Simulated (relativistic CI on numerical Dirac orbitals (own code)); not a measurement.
## Electric-dipole lines of Sg LXXXIX

These numbers are calculated, not measured: Dirac-Coulomb-Breit CI, KLI orbitals optimised for each configuration, model QED, unscaled Slater integrals (own radial code, finite nucleus).

CI space (outside the closed core [Ne]): 3s²3p⁶, 3s²3p⁵3d, 3s3p⁶3d, 3s²3p⁵4s, 3s²3p⁵4p, 3s²3p⁵4d, 3s²3p⁵4f, 3s3p⁶4s, 3s3p⁶4p, 3p⁶3d4p, 3s3p⁶4d, 3s²3p⁵5s, 3s3p⁶4f, 3s²3p⁵5p, 3s²3p⁵5d, 3s²3p⁵5f, 3s²3p⁵5g, 3s²3p⁵6s, 3s3p⁶5s, 3s²3p⁵6p, 3s²3p⁵6d, 3s3p⁶5p, 3p⁶3d², 3p⁵3d³, 3p⁵3d²4s, 3p⁵3d²4p, 3p⁵3d²4d, 3p⁵3d²4f, 3p⁶3d4s, 3p⁵3d4s², 3p⁵3d4s4p, 3p⁵3d4s4d, 3p⁵3d4s4f. Double excitations out of closed p, d and f shells are left out; levels of such configurations are missing from the list, as are those of other unlisted configurations, and high levels can miss mixing partners. These lack a partner that the ground configuration has and come out too high: 3s²3p⁵5s, 3s²3p⁵5p, 3s²3p⁵5d, 3s²3p⁵5f, 3s²3p⁵5g.

```csv
λ vac (Å),Lower,Upper,A (s⁻¹),log gf,S velocity/length
1.4750,3s²3p⁵3d ³F°4 [6],3s²3p⁵5f ³G5 [182],3.56e+14,0.11,0.98
1.8986,3s²3p⁶ ¹S0 [1],3s²3p⁵4d ¹P°1 [42],9.97e+14,0.21,0.97
1.9713,3s²3p⁵3d ³F°2 [10],3s²3p⁵4f ³G3 [145],1.00e+15,0.61,0.99
1.9742,3s²3p⁵3d ³P°0 [2],3s²3p⁵4f ³D1 [44],5.13e+14,-0.05,0.97
1.9764,3s²3p⁵3d ³P°1 [3],3s²3p⁵4f ³D2 [46],6.20e+14,0.26,0.98
1.9775,3s3p⁶3d ³D1 [12],3s3p⁶4f ³F°2 [181],7.00e+14,0.31,0.99
1.9777,3s²3p⁵3d ³D°2 [5],3s²3p⁵4f ³F3 [48],7.97e+14,0.51,0.99
1.9779,3s²3p⁵3d ³F°3 [4],3s²3p⁵4f ³G4 [45],9.94e+14,0.72,1.00
1.9784,3s3p⁶3d ³D2 [13],3s3p⁶4f ³F°3 [184],8.52e+14,0.54,0.99
1.9879,3s²3p⁵3d ³D°1 [11],3s²3p⁵4f ³F2 [148],8.65e+14,0.41,0.99
2.0854,3s3p⁶3d ³D3 [16],3s3p⁶4f ³F°4 [205],7.19e+14,0.63,0.98
2.0872,3s²3p⁵3d ³P°2 [14],3s²3p⁵4f ³D3 [153],9.63e+14,0.64,0.98
2.0888,3s²3p⁵3d ³F°3 [15],3s²3p⁵4f ³G4 [154],1.00e+15,0.77,0.99
2.0909,3s²3p⁵3d ³F°4 [6],3s²3p⁵4f ³G5 [64],1.00e+15,0.86,1.00
2.0910,3s3p⁶3d ¹D2 [17],3s3p⁶4f ¹F°3 [206],7.47e+14,0.54,0.99
2.0914,3s²3p⁵3d ¹D°2 [7],3s²3p⁵4f ¹F3 [66],8.33e+14,0.58,0.98
2.0947,3s²3p⁵3d ³D°3 [8],3s²3p⁵4f ³F4 [68],8.95e+14,0.72,0.99
2.1093,3s²3p⁵3d ¹P°1 [9],3s²3p⁵4f ¹D2 [70],8.06e+14,0.43,1.00
4.4052,3s²3p⁵4d ³F°3 [38],3s²3p⁵5f ³G4 [178],1.56e+14,0.61,0.99
4.6187,3s²3p⁵4d ³F°4 [40],3s²3p⁵5f ³G5 [182],1.66e+14,0.77,0.99
4.7667,3s²3p⁶ ¹S0 [1],3s²3p⁵3d ³D°1 [11],9.04e+13,-0.03,0.92
4.7766,3s²3p⁵4f ³D1 [44],3s²3p⁵5g ³F°2 [198],2.71e+14,0.67,0.99
4.8132,3s²3p⁵4f ³G4 [45],3s²3p⁵5g ³H°5 [190],2.74e+14,1.02,1.00
4.8214,3s²3p⁵4f ³F3 [48],3s²3p⁵5g ³G°4 [194],2.33e+14,0.86,1.00
4.8719,3s²3p⁵3d ³F°3 [4],3s3p⁶3d ³D2 [13],1.07e+14,0.28,0.99
4.8747,3s²3p⁵3d ³F°4 [6],3s3p⁶3d ³D3 [16],9.82e+13,0.39,1.00
4.8951,3s²3p⁵4f ³G5 [64],3s²3p⁵5g ³H°6 [202],2.78e+14,1.11,1.00
4.9156,3s²3p⁵4f ³F4 [68],3s²3p⁵5g ³G°5 [203],2.58e+14,1.01,1.00
12.168,3s²3p⁵4p ³D2 [21],3s²3p⁵4d ³F°3 [38],1.64e+13,0.41,1.03
12.555,3s²3p⁵4s ³P°2 [18],3s²3p⁵4p ³D3 [24],1.62e+13,0.43,1.02
```

Terms are leading LS components. Brackets give the number of a level in order of energy, since labels repeat. The list gives strong lines, with weight on those to low levels, among the lowest 400 of 2050 levels, so that lines to higher ones, which can be the strongest, are missing. Levels whose partners in the same complex of configurations lie outside the list can be far off, and so can their lines. Rates are taken at the computed energies, electric ones in the length gauge. A velocity-to-length ratio far from 1 marks an uncertain rate.

At this charge energies of transitions that change n are usually good to better than 1 %, and those within a shell (Δn = 0) to a few per cent.

From the table, what is the radiative lifetime of 3s²3p⁵5f ³G5?

The listed rates from this level add up to about 5.22e+14 s⁻¹, 100 % of its decay; with all channels τ = 1.91e-15 s.

LS names give the leading component of a level, which can be under half, so a name can repeat, a term be missing and a line seem to break the LS rules.

Timing: the run behind this needed 3.8 s on one thread of Arm Neoverse V2. The host was shared with other jobs.
